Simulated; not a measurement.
`FBBr`. The species carries charge 0 and has multiplicity 1.

(1) What are the harmonic wavenumbers in cm⁻¹ at PBE0-D4/def2-TZVP (finite differences of forces, unscaled)? (Best estimate.)

(2) Is this a minimum?

(3) Give the ideal-gas thermochemistry at 298.15 K and 1 bar (rigid rotor, harmonic oscillator; point group Cs, symmetry number 1).

(4) Rotational constants (cm⁻¹)?

## Answers

(1) Computed: 330, 694, 825, 1086, 1329, 2686.

(2) Yes, all 6 modes are real.

(3) Zero-point energy 41.6 kJ/mol; H(298) − E = 53.1 kJ/mol; entropy 273.8 J/(mol·K), of which translation 167.6, rotation 98.5, vibration 7.8; G(298) − E = -28.6 kJ/mol.

(4) 1.984, 0.1242, 0.1169.

Wall times of runs on this molecule (4 atoms): PBE0-D4/def2-TZVP relaxation, 22 s; PBE0-D4/def2-TZVP vibrational analysis, 65 s. They ran on 2 threads (processor not recorded). The program was a development build.
